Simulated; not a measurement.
Consider the formal exchange of groups at the Si–C bond: `CC[SiH](F)[AlH2]` + `BO` → `OB[SiH](F)[AlH2]` + ethane.

Gas-phase electronic energies from the program, PBE0-D4/def2-TZVP geometries. CCSD(T)/CBS is the MP2 limit (def2-TZVPP, def2-QZVPP) plus CCSD(T) − MP2 in def2-TZVPP, frozen cores. This one scheme is used for every species. DFT in def2-TZVPP. B3LYP here is the variant with VWN-RPA as its local correlation; programs differ in this. Each species was taken in one conformer, which may not be the lowest.

`CC[SiH](F)[AlH2]`:

Z-matrix (Å, degrees):
```
C
C 1 1.527
H 1 1.092 2 111.2
H 1 1.093 2 111.5 3 -120.2
H 1 1.093 2 111.2 3 119.7
Si 2 1.875 1 113.6 3 -59.6
H 2 1.097 1 110.7 3 179.9
H 2 1.096 1 110.4 3 63.0
Al 6 2.473 2 114.3 1 -179.6
F 6 1.618 2 107.8 1 57.4
H 6 1.498 2 107.6 1 -56.1
H 9 1.589 6 122.6 2 -122.4
H 9 1.592 6 118.7 2 57.7
```

`BO`:

Cartesian coordinates in Å:
```
B 0.376 0.182 0.050
O -0.487 -0.784 -0.322
H 1.537 -0.023 -0.155
H -0.021 1.195 0.562
H -1.405 -0.570 -0.136
```

`OB[SiH](F)[AlH2]`:

Cartesian coordinates in Å:
```
O 1.729 1.033 0.832
B 1.066 -0.101 1.152
Si -0.834 -0.287 0.472
F -1.435 -1.717 0.943
Al -1.011 -0.009 -1.972
H 2.625 1.074 1.180
H 1.618 -0.958 1.795
H -1.669 0.764 1.135
H -0.686 1.413 -2.604
H -1.403 -1.212 -2.934
```

`CC`:

Z-matrix (Å, degrees):
```
C
C 1 1.519
H 1 1.093 2 111.4
H 1 1.093 2 111.4 3 120.0
H 1 1.093 2 111.4 3 -120.0
H 2 1.093 1 111.4 3 180.0
H 2 1.093 1 111.4 3 -60.0
H 2 1.093 1 111.4 3 60.0
```

Task: Is it downhill or uphill in electronic energy at CCSD(T)/CBS, and by how much? (Best estimate.)

Result: the program gave: Uphill: ΔE = +16.4 kJ/mol.

Task: What do these levels give: r2SCAN-D4, ωB97X-V, B2PLYP, B3LYP, MP2/def2-TZVPP, SCS-MP2/def2-TZVPP, CCSD(T)/def2-TZVPP, HF/def2-QZVPP, MP2/def2-QZVPP, SCS-MP2/def2-QZVPP, HF/CBS(def2), MP2/CBS(def2)? (Estimate.)

Result: The calculation gave: r2SCAN-D4 9.7, ωB97X-V 14.2, B2PLYP 13.8, B3LYP 8.1, MP2/def2-TZVPP 22.8, SCS-MP2/def2-TZVPP 21.2, CCSD(T)/def2-TZVPP 16.0, HF/def2-QZVPP 16.9, MP2/def2-QZVPP 23.2, SCS-MP2/def2-QZVPP 21.5, HF/CBS(def2) 17.0, MP2/CBS(def2) 23.2 kJ/mol.

Largest T1 diagnostic among the species: 0.014.

The D4 term adds +4.1 kJ/mol with B3LYP and +2.3 kJ/mol with PBE0; it sums over pairs of atoms, weighted by their polarisabilities, and B3LYP, whose exchange is more repulsive, gets the larger term. From PBE to PBE0 (25 % exact exchange), in def2-TZVPP and without D4, ΔE moves by +4.5 kJ/mol.

Wall times of runs on species here (5 to 13 atoms): PBE0-D4/def2-TZVPP single point (4 runs), 0.65 to 3.7 s each on 2 to 4 threads; r2SCAN-D4/def2-TZVPP single point (4 runs), 1.1 to 4.7 s each on 2 to 4 threads; PBE0-D4/def2-TZVP vibrational analysis (3 runs), 13 s to 2.5 min each on 2 to 4 threads; PBE0-D4/def2-TZVP relaxation (4 runs), 2.7 to 60 s each on 2 to 4 threads; CCSD(T)/def2-TZVPP single point (4 runs), 2.5 s to 3 min each on 2 to 4 threads; CCSD(T)/def2-QZVPP single point (2 runs), 37 s to 4.8 min each on 2 threads. They ran on Arm Neoverse V2 or virtual AMD Turin (where recorded). Some hosts were shared, so the times are rough. The program was a development build.
